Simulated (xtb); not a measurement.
xtb input (GFN1-xTB):

```bash
xtb mol.xyz --gfn 1 --sp --chrg -1 --uhf 0
```
mol.xyz:
```
3

Cu     0.00000000     0.00000000     0.00000000
Cl     0.00000000     0.00000000     2.15891506
Cl    -0.00000000    -0.00000000    -2.15891506
```

Output:

```
           -------------------------------------------------
          |                Calculation Setup                |
           -------------------------------------------------

           -------------------------------------------------
          |                 G F N 1 - x T B                 |
           -------------------------------------------------

        Reference                      10.1021/acs.jctc.7b00118
      * Hamiltonian:
        H0-scaling (s, p, d)           1.850000    2.250000    2.000000
        zeta-weighting                 0.000000
      * Dispersion:
        s8                             2.400000
        a1                             0.630000
        a2                             5.000000
        s9                             0.000000
      * Repulsion:
        kExp                           1.500000
        rExp                           1.000000
      * Coulomb:
        alpha                          2.000000
        third order                    atomic
        anisotropic                    false
      * Halogen bond correction:
        rad-scale                      1.300000
        damping                        0.440000

          ...................................................
          :                      SETUP                      :
          :.................................................:
          :  # basis functions                  30          :
          :  # atomic orbitals                  27          :
          :  # shells                            9          :
          :  # electrons                        26          :
          :  # halogen bonds                     0          :
          :  max. iterations                   250          :
          :  Hamiltonian                  GFN1-xTB          :
          :  restarted?                      false          :
          :  GBSA solvation                  false          :
          :  PC potential                    false          :
          :  electronic temp.          300.0000000     K    :
          :  accuracy                    1.0000000          :
          :  -> integral cutoff          0.2500000E+02      :
          :  -> integral neglect         0.1000000E-07      :
          :  -> SCF convergence          0.1000000E-05 Eh   :
          :  -> wf. convergence          0.2000000E-04 e    :
          :  Broyden damping             0.4000000          :
          :  net charge                         -1          :
          :  unpaired electrons                  0          :
          ...................................................

 iter      E             dE          RMSdq      gap      omega  full diag
   1    -13.3895449 -0.133895E+02  0.113E+01    7.75       0.0  T
   2    -13.3895925 -0.475682E-04  0.679E+00    7.71       1.0  T
   3    -13.3896178 -0.252863E-04  0.475E-02    7.64       1.2  T
   4    -13.3896179 -0.694085E-07  0.228E-02    7.64       2.5  T
   5    -13.3896179 -0.126800E-07  0.120E-03    7.64      48.2  T
   6    -13.3896179 -0.502217E-09  0.689E-06    7.64    8381.2  T
   7    -13.3896179 -0.124345E-13  0.284E-06    7.64   20298.1  T

   *** convergence criteria satisfied after 7 iterations ***

         #    Occupation            Energy/Eh            Energy/eV
      -------------------------------------------------------------
         1        2.0000           -0.7174958             -19.5241
       ...           ...                  ...                  ...
         7        2.0000           -0.3169409              -8.6244
         8        2.0000           -0.3169409              -8.6244
         9        2.0000           -0.2565329              -6.9806
        10        2.0000           -0.2565329              -6.9806
        11        2.0000           -0.2512167              -6.8360
        12        2.0000           -0.2512167              -6.8360
        13        2.0000           -0.2454481              -6.6790 (HOMO)
        14                          0.0352747               0.9599 (LUMO)
        15                          0.0425459               1.1577
        16                          0.0425459               1.1577
        17                          0.1531395               4.1671
        18                          0.1544499               4.2028
       ...                                ...                  ...
        27                          0.6998724              19.0445
      -------------------------------------------------------------
                  HL-Gap            0.2807228 Eh            7.6389 eV
             Fermi-level           -0.1050867 Eh           -2.8596 eV

 SCC (total)                   0 d,  0 h,  0 min,  0.007 sec
 SCC setup                      ...        0 min,  0.000 sec (  2.156%)
 Dispersion                     ...        0 min,  0.000 sec (  0.813%)
 classical contributions        ...        0 min,  0.000 sec (  0.376%)
 integral evaluation            ...        0 min,  0.002 sec ( 27.010%)
 iterations                     ...        0 min,  0.002 sec ( 30.220%)
 molecular gradient             ...        0 min,  0.002 sec ( 34.259%)
 printout                       ...        0 min,  0.000 sec (  4.728%)

         :::::::::::::::::::::::::::::::::::::::::::::::::::::
         ::                     SUMMARY                     ::
         :::::::::::::::::::::::::::::::::::::::::::::::::::::
         :: total energy             -13.385035980526 Eh    ::
         :: gradient norm              0.002780186754 Eh/a0 ::
         :: HOMO-LUMO gap              7.638856493628 eV    ::
         ::.................................................::
         :: SCC energy               -13.389617867873 Eh    ::
         :: -> electrostatic           0.080062159005 Eh    ::
         :: repulsion energy           0.005485493899 Eh    ::
         :: dispersion energy         -0.000903606552 Eh    ::
         :: halogen bond corr.         0.000000000000 Eh    ::
         :: add. restraining           0.000000000000 Eh    ::
         :: total charge              -1.000000000000 e     ::
         :::::::::::::::::::::::::::::::::::::::::::::::::::::

           -------------------------------------------------
          |                Property Printout                |
           -------------------------------------------------

    * Orbital Energies and Occupations

         #    Occupation            Energy/Eh            Energy/eV
      -------------------------------------------------------------
         1        2.0000           -0.7174958             -19.5241
         2        2.0000           -0.7070242             -19.2391
         3        2.0000           -0.3439223              -9.3586
         4        2.0000           -0.3252466              -8.8504
         5        2.0000           -0.3232189              -8.7952
         6        2.0000           -0.3232189              -8.7952
         7        2.0000           -0.3169409              -8.6244
         8        2.0000           -0.3169409              -8.6244
         9        2.0000           -0.2565329              -6.9806
        10        2.0000           -0.2565329              -6.9806
        11        2.0000           -0.2512167              -6.8360
        12        2.0000           -0.2512167              -6.8360
        13        2.0000           -0.2454481              -6.6790 (HOMO)
        14                          0.0352747               0.9599 (LUMO)
        15                          0.0425459               1.1577
        16                          0.0425459               1.1577
        17                          0.1531395               4.1671
        18                          0.1544499               4.2028
        19                          0.1544499               4.2028
Note: The following floating-point exceptions are signalling: IEEE_DENORMAL
normal termination of xtb
        20                          0.1546887               4.2093
        21                          0.1546887               4.2093
        22                          0.1612026               4.3865
        23                          0.1612026               4.3865
        24                          0.1884855               5.1290
       ...                                ...                  ...
        27                          0.6998724              19.0445
      -------------------------------------------------------------
                  HL-Gap            0.2807228 Eh            7.6389 eV
             Fermi-level           -0.1050867 Eh           -2.8596 eV

  Mulliken/CM5 charges         n(s)   n(p)   n(d)
     1Cu    0.09699  0.20027   0.440  0.528  9.934
     2Cl   -0.54849 -0.60014   1.921  5.633 -0.005
     3Cl   -0.54849 -0.60014   1.921  5.633 -0.005

Wiberg/Mayer (AO) data.
largest (>0.10) Wiberg bond orders for each atom

 ---------------------------------------------------------------------------
     #   Z sym  total        # sym  WBO       # sym  WBO       # sym  WBO
 ---------------------------------------------------------------------------
     1  29 Cu   1.535 --     2 Cl   0.768     3 Cl   0.768
     2  17 Cl   0.787 --     1 Cu   0.768
     3  17 Cl   0.787 --     1 Cu   0.768
 ---------------------------------------------------------------------------

Topologies differ in total number of bonds
Writing topology from bond orders to xtbtopo.mol

 dipole moment from electron density (au)
     X       Y       Z
   0.0000  -0.0000  -0.0000  total (Debye):    0.000

           -------------------------------------------------
          | TOTAL ENERGY              -13.385035980526 Eh   |
          | GRADIENT NORM               0.002780186754 Eh/α |
          | HOMO-LUMO GAP               7.638856493628 eV   |
           -------------------------------------------------

------------------------------------------------------------------------
------------------------------------------------------------------------
 total:
 SCF:
```
